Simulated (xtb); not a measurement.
C2H5S (SMILES CC[S-]), charge -1, singlet, at a GFN2-xTB geometry; xtb with GFN2-xTB.

A correct input:

xtb was given this input:
```
$ xtb mol.xyz --gfn 2 --chrg -1 --uhf 0 --json

# file mol.xyz
8

C      1.47851571     0.68060766    -0.01630759
C     -0.04245140     0.78349808     0.00269481
S     -0.84017842    -0.83808993     0.00801552
H     -0.36088747     1.34165179     0.89662847
H     -0.38275106     1.34657790    -0.88002358
H      1.94944808     1.67086100    -0.01935725
H      1.82117664     0.13041291     0.85952564
H      1.79948264     0.13530081    -0.90334496
```

It converges to -10.26851 Eh.

Edit:
```diff
-$ xtb mol.xyz --gfn 2 --chrg -1 --uhf 0 --json
+$ xtb mol.xyz --gfn 2 --chrg -1 --uhf 0 --gnf2 --json
```

### Question
What does the program do after this edit?

### Answer
An option is misspelt. The program ignores the option; the run is otherwise unchanged.

Edit:
```diff
 8
-
```

### Question
Predict the outcome of the edited job.

### Answer
The XYZ file lacks its comment line. The program stops before any SCF cycle: `-1- Error: Atom number missmatch in xyz file`.

Edit:
```diff
-$ xtb mol.xyz --gfn 2 --chrg -1 --uhf 0 --json
+$ xtb mol.xyz --gfn 2 --chrg -1 --uhf 1 --json
```

### Question
Predict the outcome of the edited job.

### Answer
--uhf was given the multiplicity, not the number of unpaired electrons. The program accepts it and gives the same energy as the correct input, -10.26851 Eh, so here the slip does no harm.

Edit:
```diff
-C      1.47851571     0.68060766    -0.01630759
-C     -0.04245140     0.78349808     0.00269481
-S     -0.84017842    -0.83808993     0.00801552
-H     -0.36088747     1.34165179     0.89662847
-H     -0.38275106     1.34657790    -0.88002358
-H      1.94944808     1.67086100    -0.01935725
-H      1.82117664     0.13041291     0.85952564
-H      1.79948264     0.13530081    -0.90334496
+C     2.79398976    1.28616208   -0.03081688
+C    -0.08022152    1.48059679    0.00509245
+S    -1.58770711   -1.58376044    0.01514714
+H    -0.68197848    2.53535444    1.69438224
+H    -0.72329468    2.54466344   -1.66300355
+H     3.68392297    3.15746968   -0.03657990
+H     3.44152507    0.24644468    1.62426806
+H     3.40052936    0.25568148   -1.70707457
```

### Question
What does the program do after this edit?

### Answer
Coordinates in bohr were typed where the program reads ångström. The run ends without an error, but with the wrong result: -9.42083 Eh against -10.26851 Eh for the correct input (531.9 kcal/mol). Signs: gap 0.02 eV in place of 4.25 eV; gradient norm 0.126 Eh/bohr in place of 0.000 Eh/bohr.
